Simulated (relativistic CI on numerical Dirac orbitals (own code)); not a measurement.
Computed by Dirac-Coulomb-Breit CI, KLI orbitals optimised for each configuration, model QED, unscaled Slater integrals (own radial code, finite nucleus).

The strongest absorption lines from the ground level of an ion, among the configurations computed and to levels below about 1560 eV (vacuum wavelength in nm, gf): 1.0340 (0.15), 1.2356 (0.62), 2.9860 (2.1), 4.6894 (1.5), 6.3777 (0.02).

Problem. Which ion is it?
A. At51+
B. At49+
C. At47+
D. Ac53+

Solution. B. At49+ has 36 electrons and the ground level 4s²4p⁶ ¹S0; the strongest line goes to 4s²4p⁵4d ¹P°1. The pattern of lines fixes the number of electrons, and along that sequence the line energies rise steadily with the charge (about as its square where n changes within one kind of shell, about linearly where n is kept but much faster in heavy ions where fine structure, which grows about as Z⁴, sets the gap, and irregularly where shells cross), which fixes Z. Configurations outside the model, such as inner-shell arrays, can give stronger lines. At this charge energies of transitions that change n are usually good to better than 1 %, and those within a shell (Δn = 0) to a few per cent.

LS names give the leading component of a level, which can be under half, so a name can repeat, a term be missing and a line seem to break the LS rules.

The calculation behind this needed 2 s of wall time on one thread of Arm Neoverse N1. The host was shared, so the time is rough.
